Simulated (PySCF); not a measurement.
Orbital energies and ionisation energy

C4H11NSi.
Z-matrix (Å and degrees, PBE0-D3(BJ)/def2-SVP geometry), rows numbered from 1:
```
C 
C   1  1.5192
C   2  1.5340  1  112.51
C   3  1.5347  2  109.61  1   162.86
Si  4  1.8901  3  102.28  2   -36.56
N   2  1.4560  1  111.89  3   118.90
H   1  1.1012  2  111.02  3    59.75
H   1  1.1017  2  111.20  3   179.41
H   1  1.1014  2  110.23  3   -60.76
H   2  1.1128  1  107.77  3  -118.78
H   3  1.1042  2  107.92  1    43.83
H   3  1.1023  2  110.47  1   -72.81
H   4  1.0998  3  112.55  2  -160.60
H   4  1.1032  3  110.95  2    79.22
H   5  1.5010  4  113.54  3   138.26
H   5  1.4997  4  114.86  3   -99.11
H   6  1.0113  2  116.34  1    47.46
```

Level: wB97X-D/def2-SVPD (PySCF). Frontier orbitals with their largest atomic shares (Löwdin; up to four atoms above 4 %):

```json
{"orbital": "HOMO−3", "ε (eV)": "-11.23", "main atoms": "C3 21 %, C2 19 %, C1 18 %, C4 14 %"}
{"orbital": "HOMO−2", "ε (eV)": "-10.86", "main atoms": "Si5 20 %, H15 13 %, H16 12 %, C4 11 %"}
{"orbital": "HOMO−1", "ε (eV)": "-10.24", "main atoms": "C4 35 %, Si5 23 %, C3 12 %, H12 6 %"}
{"orbital": "HOMO", "ε (eV)": "-8.40", "main atoms": "?"}
{"orbital": "LUMO", "ε (eV)": "2.20", "main atoms": "Si5 27 %, H17 11 %, C1 11 %, H15 6 %"}
{"orbital": "LUMO+1", "ε (eV)": "2.37", "main atoms": "Si5 30 %, C4 15 %, H16 10 %, H15 9 %"}
{"orbital": "LUMO+2", "ε (eV)": "2.90", "main atoms": "Si5 33 %, C1 12 %, H16 8 %, H15 8 %"}
```

Q: What vertical ionisation energy does ΔSCF give, and how far is −ε(HOMO) from it?

A: ΔSCF: 8.56 eV (826 kJ/mol; threshold wavelength 145 nm); ⟨S²⟩ of the doublet left behind is 0.756, against 0.75 for a pure doublet. −ε(HOMO) is 8.40 eV, 0.16 eV below it. In exact Kohn–Sham theory the two would be equal; wB97X-D (range-separated hybrid) comes within 0.16 eV of that here.

Q: On which atoms does the HOMO lie?

A: N6 (silicon-bound nitrogen) 54 %, C2 (sp3 carbon bound to nitrogen) 11 %, Si5 (SiH2 silicon) 10 %, H10 (methine hydrogen) 6 %. The HOMO−1 lies 1.84 eV lower.

Q: Shift the occupied levels rigidly so that −ε(HOMO) equals the ΔSCF value. What binding energies result?

A: The shift is +0.16 eV: HOMO 8.56, HOMO−1 10.40, HOMO−2 11.02, HOMO−3 11.39 eV. A rigid shift is only a rough guide to the deeper ionisations.

Q: How many of the 10 lowest singlet excitations (vertical TDDFT, same level) lie below the ionisation energy?

A: All 10; they run from 6.08 to 8.33 eV.

Q: With α = 80.7 au, estimate the like-pair dispersion coefficient by London's formula C6 = (3/4)α²I.

A: I = 0.3144 Eh, so C6 ≈ 1540 au, a rough estimate.

One conformer (not necessarily the lowest) at the PBE0-D3(BJ)/def2-SVP geometry, without solvent, vibrations or thermal averaging.

These values come from a run that also computed excited states and ΔSCF ions. Time: 69 s. Hardware: an x86-64 server with one thread, no GPU, on a shared host.

wB97X-D is run here without its empirical dispersion term; that term would change no orbital, density or response property at a fixed geometry.
